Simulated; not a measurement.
Ideal-gas functions of `FC[SiH2][ZnH]` at 298.15 K and 1 bar, from a frequency run at PBE0-D4/def2-TZVP.

Molar mass 129.52 g/mol, point group C1 (symmetry number 1), electronic degeneracy 1, moments of inertia 82.664, 296.467, 363.263 u Å². Harmonic wavenumbers (cm⁻¹, unscaled): 48, 112, 261, 319, 349, 424, 472, 599, 645, 768, 859, 927, 1041, 1242, 1304, 1466, 1859, 2183, 2189, 3045, 3100.

Use S(trans) = R[1.5 ln M + 2.5 ln T − 1.1517]; rotational temperatures θ = 24.2544 K / I; S(rot) = R[ln(√π/σ · √(T³/θAθBθC)) + 1.5]; for each mode x = 1.438777 ν̃/T, S = R[x/(eˣ − 1) − ln(1 − e⁻ˣ)] and H = RT x/(eˣ − 1); 1 cm⁻¹ = 0.0119627 kJ/mol; R = 8.31446 J/(mol·K).

Task: By hand: the entropy, in J/(mol·K).

Result: Translation 169.5. Rotation: θ = 0.2934, 0.0818, 0.0668 K, giving 115.0. Vibration, mode by mode: 20.49, 13.53, 6.92, 5.50, 4.90, 3.68, 3.06, 1.89, 1.58, 0.98, 0.69, 0.52, 0.33, 0.15, 0.11, 0.06, 0.01, 0.00, 0.00, 0.00, 0.00, in all 64.4. Electronic 0.0. Sum 348.9 J/(mol·K).

Task: By hand: H − E and G − E in kJ/mol, counted from the electronic energy.

Result: Zero-point energy ½ × 23212 × 0.0119627 = 138.8; thermal vibration 10.2; translation, rotation and pV give 4 RT = 9.9. H − E = 158.9 kJ/mol, and G − E = 158.9 − 298.15 × 348.9/1000 = 54.9 kJ/mol.

Vibration gives 18 % of the entropy, 34.0 J/(mol·K) of it from the modes under 150 cm⁻¹: soft modes count most, and the harmonic formula is weakest for them. The sum counts one conformer and one mirror image; others add a mixing term.

Wall-clock times of runs on this molecule (9 atoms): PBE0-D4/def2-TZVP relaxation, 22 s; PBE0-D4/def2-TZVP vibrational analysis, 88 s. They ran on 4 threads of Arm Neoverse V2. The hosts were shared, so the times are rough. The program was a development build.
